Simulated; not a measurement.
Species: Os. Configuration: [Kr] 4d10 4f14 5s2 5p4 5d6 6s2 6p2 (not the ground configuration). Calculated with a radial shooting solver on a logarithmic mesh with Libxc functionals: scalar-relativistic Kohn-Sham, SOGGA, spin-polarised, spherical densities, point nucleus; open shells are filled with parallel spins first (spin-orbit coupling, left out, can overturn this in heavy ions).

Radial electron density D(r) = 4 pi r^2 rho(r):

```
   r/bohr * D(r) (the largest magnitude, 141, reaches the edge; | marks zero)
 0.001236 |    *
 0.001702 |      *
 0.002325 |          *
 0.003176 |                *
 0.004339 |                      *
 0.005975 |                              *
 0.008162 |                                    *
  0.01115 |                                        *
  0.01523 |                                       *
  0.02098 |                                   *
  0.02866 |                                     *
  0.03916 |                                               *
  0.05349 |                                                      *
  0.07367 |                                                *
   0.1006 |                                          *
   0.1375 |                                                *
   0.1878 |                                            *
   0.2587 |                           *
   0.3534 |                             *
   0.4828 |                           *
   0.6595 |             *
    0.901 |       *
    1.241 |    *
    1.695 | *
    2.316 |*
    3.164 |*
    4.357 *
    5.952 *
    8.132 *
    11.11 *
```

D(r) has 4 maxima, at r = 0.0119, 0.0548, 0.153, 0.402 bohr, and minima at 0.0231, 0.0983, 0.282 bohr, inside which lie 1.90, 11.04, 29.90 electrons.

Timing: the run behind this took 0.43 s of wall time on one thread (processor not recorded).
